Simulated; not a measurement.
Question: Fr XIV, configuration [Xe] 4f14 5d6. Calculated with a radial shooting solver on a logarithmic mesh with Libxc functionals: scalar-relativistic Kohn-Sham, BLYP, spin-polarised, spherical densities, finite nucleus; open shells are filled with parallel spins first (spin-orbit coupling, left out, can overturn this in heavy ions); Fermi nuclear charge, rms radius 5.6951 fm. Some entries of the table are withheld. Estimate them.

| orbital | occ. | eigenvalue (eV) | <1/r> (bohr^-1) |
|---|---|---|---|
| 1s up | 1 | -101548.0 | 111.3 |
| 1s down | 1 | -101548.0 | 111.3 |
| 2s up | 1 | -18766.88 | 26.21 |
| 2s down | 1 | -18766.12 | 26.21 |
| 2p up | 3 | -15907.87 | 22.51 |
| 2p down | 3 | -15907.22 | 22.51 |
| 3s up | 1 | -4799.193 | 9.699 |
| 3s down | 1 | -4798.871 | 9.699 |
| 3p up | 3 | -3992.961 | 8.641 |
| 3p down | 3 | -3992.607 | 8.642 |
| 3d up | 5 | -3231.259 | 8.068 |
| 3d down | 5 | -3230.686 | 8.067 |
| 4s up | 1 | -1329.825 | 4.213 |
| 4s down | 1 | -1329.098 | 4.212 |
| 4p up | 3 | -1065.428 | 3.754 |
| 4p down | 3 | -1064.743 | 3.753 |
| 4d up | 5 | -778.5800 | 3.389 |
| 4d down | 5 | -777.7758 | 3.389 |
| 4f up | 7 | -467.1607 | 3.034 |
| 4f down | 7 | -466.2383 | 3.037 |
| 5s up | 1 | -437.4092 | 1.881 |
| 5s down | 1 | -433.5650 | 1.890 |
| 5p up | 3 | -356.0183 | 1.652 |
| 5p down | 3 | -351.6138 | 1.658 |
| 5d up | 5 | -263.2055 | 1.403 |
| 5d down | 1 | -258.5982 | 1.403 |
| 6s up | 0 | -203.2701 | (1) |
| 6s down | 0 | -200.8180 | (2) |
| 6p up | 0 | -174.3648 | 0.8561 |
| 6p down | 0 | -172.6364 | 0.8440 |

Answer: 
(1) 6s up <1/r> (bohr^-1): 0.9612
(2) 6s down <1/r> (bohr^-1): 0.9480

Timing: the run behind this took 0.3 s of wall time on one thread (processor not recorded).
